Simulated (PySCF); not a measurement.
## How methods differ on the ionisation energy of Md²⁺

Md²⁺ [Rn] 5f13 (2F) → Md³⁺ [Rn] 5f12 (high-spin determinant), as a difference of total energies. Computed with PySCF 2.14 in cc-pVDZ-X2C (9s8p6d4f1g, 100 functions), with scalar relativity by spin-free X2C-1e. Correlated levels: valence: [Xe] 4f14 5d10 frozen; valence and next inner shell: [Kr] 4d10 4f14 frozen. The calculations carry no spin-orbit coupling.

| method | ionisation energy (eV) |
| --- | --- |
| UHF | 23.038 |
| LDA | 27.241 |
| PBE | 26.770 |
| PBE0 | 26.184 |
| r2SCAN | 26.035 |
| MP2 (valence) | 26.553 |
| SCS-MP2 (valence) | 26.115 |
| MP2 (valence and next inner shell) | 26.514 |
| SCS-MP2 (valence and next inner shell) | 26.015 |

Task: How much does correlation contribute at MP2 (valence and next inner shell)?

Result: 26.514 − (23.038) = 3.476 eV, measured against UHF.

A first-order spin-orbit estimate (lowest level to lowest level, LS coupling) adds -0.722 eV.

Errors of the correlated levels include the incompleteness of this basis and the frozen core.

One determinant can mix LS terms or lose the atom's symmetry, so its energy needn't be that of a pure term.

For comparison: 24.3 ± 0.4 eV (semi-empirical (NIST evaluation); NIST Atomic Spectra Database, ionization energies).
